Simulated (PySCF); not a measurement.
**Po⁵⁴⁺: ionisation energy**

Po⁵⁴⁺ [Ar] 3d10 4s2 (1S) → Po⁵⁵⁺ [Ar] 3d10 4s1 (2S), as a difference of total energies. All numbers are calculated (PySCF 2.14, the spin-free X2C one-electron Hamiltonian (Gaussian nucleus), in an even-tempered Gaussian basis (18 s from 7.7 bohr⁻², ratio 2.5; 14 p from 10 bohr⁻², ratio 2.5; 7 d from 18 bohr⁻², ratio 2.5; 4 f from 45 bohr⁻², ratio 2.7; 4 g from 67 bohr⁻², ratio 2.7)). Correlated levels: outer shells: [Ne] frozen; virtual orbitals above 40 to 60 times the deepest correlated orbital energy dropped. The calculations carry no spin-orbit coupling.

```tsv
method	ionisation energy (eV)
UHF	3444.0
LDA	3453.3
PBE	3454.5
r2SCAN	3447.3
PW91	3455.1
MP2 (outer shells)	3446.9
SCS-MP2 (outer shells)	3446.9
```

Question: Estimate what M06-L gives.

Answer: 3446.9 eV, closest to SCS-MP2 (outer shells) among the rows shown.

Question: Estimate what PBE0 gives.

Answer: 3452.1 eV, closest to LDA among the rows shown.

Breit and QED terms and the two-electron picture change are absent.

For comparison: 3450 ± 5 eV (theoretical estimate listed by NIST; NIST Atomic Spectra Database, ionization energies).
